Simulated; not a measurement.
All-electron atom: Fr73+ in [Ne] 3s2 3p2. Method: Dirac Kohn-Sham, BLYP, spin-unpolarised, spherical densities, finite nucleus; open shells fill j = l - 1/2 first; Fermi nuclear charge, rms radius 5.6951 fm; computed with a radial shooting solver on a logarithmic mesh with Libxc functionals.

Normalised radial functions P(r) = r R(r) (large component), r in bohr:

r          1s1/2   2p1/2    3p3/2
0.001227  2.8563  0.1765   0.0159
0.001523  3.2915  0.2188   0.0236
0.00189   3.7692  0.2726   0.0350
0.002327  4.2634  0.3389   0.0510
0.002888  4.8002  0.4272   0.0749
0.003585  5.3415  0.5413   0.1093
0.004449  5.8580  0.6885   0.1585
0.005521  6.3099  0.8776   0.2275
0.006798  6.6368  1.1081   0.3187
0.008437  6.8081  1.4066   0.4457
0.01047   6.7503  1.7718   0.6118
0.013     6.4169  2.2034   0.8203
0.01613   5.7896  2.6891   1.0669
0.02002   4.8964  3.1972   1.3341
0.02465   3.8638  3.6554   1.5749
0.03059   2.7423  4.0197   1.7439
0.03796   1.7229  4.1742   1.7388
0.04712   0.9307  4.0316   1.4551
0.05848   0.4169  3.5556   0.8159
0.07258   0.1481  2.7995  -0.1647
0.08936   0.0417  1.9468  -1.2782
0.1109    0.0079  1.1252  -2.2998
0.1376    0.0010  0.5241  -2.8207
0.1708    0.0001  0.1867  -2.6385
0.212     0.0000  0.0476  -1.8978
0.2631    0.0000  0.0080  -1.0214
0.324     0.0000  0.0009  -0.4089
0.4021    0.0000  0.0000  -0.1072
0.499     0.0000  0.0000  -0.0174

1s1/2: eigenvalue -107809 eV, 0 radial nodes, <r> = 0.0148 bohr, 90 % of the charge inside 0.0273 bohr. 2p1/2: eigenvalue -24294 eV, 0 radial nodes, <r> = 0.0495 bohr, 90 % of the charge inside 0.0831 bohr. 3p3/2 (empty): eigenvalue -9039.7 eV, 1 radial node at r = 0.0703 bohr, <r> = 0.152 bohr, 90 % of the charge inside 0.226 bohr.

Cost: the run behind this took 0.08 s of wall time on one thread (processor not recorded).
